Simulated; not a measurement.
`C[SiH]([SiH3])CF` + `[OH][GeH2][SH]` → `[SiH3][O][GeH2][SH]` + `C[SiH2]CF`  (cleavage of the Si–Si bond)

Computed with an electronic-structure code on PBE0-D4/def2-TZVP structures; ΔE is electronic, products minus reactants. CCSD(T)/CBS adds triple-zeta CCSD(T) − MP2 to the extrapolated MP2 energy (def2 sets, frozen cores). Functionals use def2-TZVPP. For Ge outer-core shells are correlated without core-valence functions, which leaves a few kJ/mol of doubt a bond. Scalar relativity is left out up to krypton. Each species was taken in one conformer, which may not be the lowest.

CCSD(T)/CBS gives -100.8 kJ/mol.

Task: Another level gave -102.6 kJ/mol. Which?
A. PBE0-D4/def2-TZVPP
B. HF/def2-TZVPP
C. r2SCAN/def2-TZVPP
D. ωB97M-V/def2-TZVPP

Result: D. ωB97M-V -102.6, HF/def2-TZVPP -127.5, r2SCAN -92.7, PBE0-D4 -82.0 kJ/mol.

Largest T1 diagnostic among the species: 0.012.

In def2-TZVPP, CCSD(T) changes the Hartree–Fock value by +26.5 kJ/mol (the triples alone add +3.5 kJ/mol) and MP2 changes it by +19.5 kJ/mol. From PBE to PBE0 (25 % exact exchange), in def2-TZVPP and without D4, ΔE moves by −9.1 kJ/mol.

CCSD(T)/CBS has its own doubt, a few kJ/mol and more with outer-core shells, so smaller differences from it don't rank the levels.

Wall-clock times of runs on species here (7 to 14 atoms): PBE0-D4/def2-TZVPP single point (4 runs), 1.5 to 4.1 s each; CCSD(T)/def2-TZVPP single point (4 runs), 70 s to 8.8 min each. They ran on 2 to 4 threads of AMD EPYC 9R45 or Arm Neoverse V1. The hosts were shared, and the program was a development build.
